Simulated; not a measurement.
Reactions of `N=C=[CH][GaH2]`.

Program: an electronic-structure code. Geometries: PBE0-D4/def2-TZVP. ΔE: electronic, gas phase. CBS: MP2 limit from def2 TZ/QZ plus the TZ coupled-cluster correction, frozen cores. This one scheme is used for every species, atoms too. Functionals use def2-TZVPP. Open shells (•) are unrestricted, without spin–orbit coupling. Spin–orbit coupling would lower the free atoms: a little for C; clearly for Ga. Bonds to As, Ga are less sure, by a few kJ/mol each and by 10 to 20 or more in all where they break to atoms, as the def2 sets lack core-valence functions. Scalar relativity is left out up to krypton. Each species was taken in one conformer, which may not be the lowest. Close contacts that the SMILES don't draw, and that count in the energies: Ga···O 2.20 Å in `O[Si](O)(O)[O][GaH2]`.

```
                                                            reaction  PBE0-D4 (eV)  CCSD(T)/def2-SVP (eV)  ωB97X-V (eV)  CCSD(T)/CBS(def2) (eV)
                     `N=C=[CH][GaH2]` + H₂O → `[OH][GaH2]` + `C=C=N`         -0.25                  -0.43         -0.36                   -0.26
              `N=C=[CH][GaH2]` + `[AsH3]` → `[GaH2][AsH2]` + `C=C=N`         -0.27                  -0.17         -0.24                   -0.23
                        `N=C=[CH][GaH2]` + H–F → `N=C=CF` + `[GaH3]`          1.75                   1.52          1.62                    1.87
`N=C=[CH][GaH2]` + `O[Si](O)(O)O` → `O[Si](O)(O)[O][GaH2]` + `C=C=N`         -0.51                  -0.82         -0.62                   -0.57
                  `N=C=[CH][GaH2]` + `C=N` → `C=[N][GaH2]` + `C=C=N`          0.12                   0.03          0.09                    0.13
       `N=C=[CH][GaH2]` + `[OH][AlH2]` → `[AlH2][O][GaH2]` + `C=C=N`         -0.37                  -0.62         -0.48                   -0.41
  `N=C=[CH][GaH2]` + `O[SiH](S)Cl` → `S[SiH](Cl)[O][GaH2]` + `C=C=N`         -0.49                  -0.70         -0.59                   -0.54
                           `N=C=[CH][GaH2]` → 2 C• + Ga• + 4 H• + N•         29.92                  27.98         29.79                   29.60
       `N=C=[CH][GaH2]` + `[OH][AlH2]` → `N=C=C[O][AlH2]` + `[GaH3]`          1.56                   1.34          1.50                    1.66
```

Largest T1 diagnostic: 0.017, for `C=[N][GaH2]`.

Wall-clock times of runs on species here (2 to 11 atoms): CCSD(T)/def2-SVP single point (18 runs), 0.15 to 9 s each on 2 to 4 threads, plus one NVIDIA H100 GPU for one of the runs; wB97X-V/def2-TZVPP single point (18 runs), 0.4 to 13 s each on 2 to 4 threads, plus one NVIDIA H100 GPU for one of the runs; CCSD(T)/def2-TZVPP single point (18 runs), 0.25 s to 4 min each on 2 to 4 threads, plus one NVIDIA H100 GPU for 2 of the runs; PBE0-D4/def2-TZVP vibrational analysis (18 runs), 0.8 s to 4.1 min each on 2 to 4 threads, plus one NVIDIA H100 GPU for one of the runs. They ran on various AMD EPYC, Arm Neoverse and Intel Xeon processors (where recorded). Some hosts and some GPUs were shared, so the times are rough. The program was a development build.
